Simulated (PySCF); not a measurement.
## Computed vibrations of Gd(CH3)3

Gd(CH3)3 (singlet in the valence; each metal's 4f electrons, 7 of them, lie in its core potential, out of spins and levels). PySCF 2.14.0, RKS BP86, Gd lcecp-1-SVP with ECP53, C def2-SVP, H def2-SVP; non-relativistic Hamiltonian with scalar-relativistic core potentials where named; density fitting; no spin-orbit coupling. Central differences of gradients.

```xyz
13

Gd    0.0000    0.0000    0.0000
C     2.4215   -0.0209    0.0000
H     2.8489    0.5166   -0.8846
H     2.8489    0.5166    0.8846
H     2.8959   -1.0324    0.0000
C    -1.1927    2.1075    0.0000
H    -1.8719    2.2089   -0.8846
H    -1.8719    2.2089    0.8846
H    -0.5539    3.0241    0.0000
C    -1.2288   -2.0867    0.0000
H    -0.9770   -2.7255   -0.8846
H    -0.9770   -2.7255    0.8846
H    -2.3420   -1.9917    0.0000
```

Run from Python with OMP_NUM_THREADS=2. Where DIIS fails, smearing, a level shift and second-order steps follow.
It took 120 s on 2 threads of Arm Neoverse V1 (shared host).

Task: What are the harmonic wavenumbers and infrared intensities?

Result: Modes are labelled in C3h; negative numbers are unstable modes, those under 60 cm⁻¹ near the noise; a finer grid moves soft modes by up to 10 cm⁻¹.
```json
{"cm⁻¹": "-95", "km/mol": "–", "symmetry": "a''"}
{"cm⁻¹": "-16", "km/mol": "–", "symmetry": "e''"}
{"cm⁻¹": "-16", "km/mol": "–", "symmetry": "e''"}
{"cm⁻¹": "6", "km/mol": "1.1", "symmetry": "a''"}
{"cm⁻¹": "98", "km/mol": "0.3", "symmetry": "e'"}
{"cm⁻¹": "98", "km/mol": "0.3", "symmetry": "e'"}
{"cm⁻¹": "309", "km/mol": "125.1", "symmetry": "a''"}
{"cm⁻¹": "315", "km/mol": "0.0", "symmetry": "e''"}
{"cm⁻¹": "315", "km/mol": "0.0", "symmetry": "e''"}
{"cm⁻¹": "326", "km/mol": "0.0", "symmetry": "a'"}
{"cm⁻¹": "376", "km/mol": "54.9", "symmetry": "e'"}
{"cm⁻¹": "376", "km/mol": "54.9", "symmetry": "e'"}
{"cm⁻¹": "410", "km/mol": "0.0", "symmetry": "a'"}
{"cm⁻¹": "481", "km/mol": "75.0", "symmetry": "e'"}
{"cm⁻¹": "481", "km/mol": "75.0", "symmetry": "e'"}
{"cm⁻¹": "1106", "km/mol": "6.9", "symmetry": "e'"}
{"cm⁻¹": "1106", "km/mol": "6.9", "symmetry": "e'"}
{"cm⁻¹": "1109", "km/mol": "0.0", "symmetry": "a'"}
{"cm⁻¹": "1361", "km/mol": "3.1", "symmetry": "e'"}
{"cm⁻¹": "1361", "km/mol": "3.1", "symmetry": "e'"}
{"cm⁻¹": "1361", "km/mol": "0.0", "symmetry": "a'"}
{"cm⁻¹": "1363", "km/mol": "1.3", "symmetry": "a''"}
{"cm⁻¹": "1366", "km/mol": "0.0", "symmetry": "e''"}
{"cm⁻¹": "1366", "km/mol": "0.0", "symmetry": "e''"}
{"cm⁻¹": "2882", "km/mol": "17.5", "symmetry": "e'"}
{"cm⁻¹": "2882", "km/mol": "17.5", "symmetry": "e'"}
{"cm⁻¹": "2884", "km/mol": "0.0", "symmetry": "a'"}
{"cm⁻¹": "2954", "km/mol": "0.0", "symmetry": "e''"}
{"cm⁻¹": "2954", "km/mol": "0.0", "symmetry": "e''"}
{"cm⁻¹": "2956", "km/mol": "94.9", "symmetry": "a''"}
{"cm⁻¹": "2978", "km/mol": "0.0", "symmetry": "a'"}
{"cm⁻¹": "2979", "km/mol": "34.8", "symmetry": "e'"}
{"cm⁻¹": "2979", "km/mol": "34.8", "symmetry": "e'"}
```

Task: Is this a minimum?

Result: No: 1 unstable (and 2 more above −25 cm⁻¹, within the noise); the lowest moves the atoms so:
```
Gd   0.00  0.00  0.06
C    0.00  0.00 -0.21
H   -0.01  0.20 -0.09
H    0.01 -0.20 -0.09
H    0.00  0.00 -0.44
C    0.00  0.00 -0.21
H   -0.17 -0.11 -0.09
H    0.17  0.11 -0.09
H    0.00  0.00 -0.44
C    0.00  0.00 -0.21
H    0.18 -0.09 -0.09
H   -0.18  0.09 -0.09
H    0.00  0.00 -0.44
```

An lcecp potential fixes the number of 4f electrons, so in runs with it no electron can move into or out of that shell.
